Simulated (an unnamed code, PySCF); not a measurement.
System: AlH (charge 0, triplet). 
Structure (B3LYP-D3(BJ)/def2-TZVP (unnamed code) minimum search):
```xyz
2

Al     0.0000     0.0000    -0.1147
H      0.0000     0.0000     1.4914
```
Charge 0, spin multiplicity 3.

Quantity: vertical singlet-triplet gap (E(singlet) - E(triplet); the singlet is one closed-shell determinant, which may describe it poorly; each state is the SCF solution reached for its spin; for the singlet the Hartree-Fock reference is unstable and T1 is 0.014), in kcal/mol. Conventions: valence correlation only, UHF/UKS for unpaired electrons, spin-orbit terms neglected. Non-relativistic. CBS marks a two-point X^-3 extrapolation of the correlation energy; Hartree-Fock from the larger set.

```json
[
 {"level": "M06-2X/def2-TZVPD", "program": "PySCF", "vertical singlet-triplet gap (kcal/mol)": "-43.8"},
 {"level": "B2PLYP/def2-TZVPD", "program": "unnamed code", "vertical singlet-triplet gap (kcal/mol)": "-43.0"}
]
```

### Question
Estimate the value at CCSD(T)/CBS(aug-cc-pV(T+d)Z,aug-cc-pV(Q+d)Z) as computed with the unnamed code.

### Answer
-43.2 kcal/mol
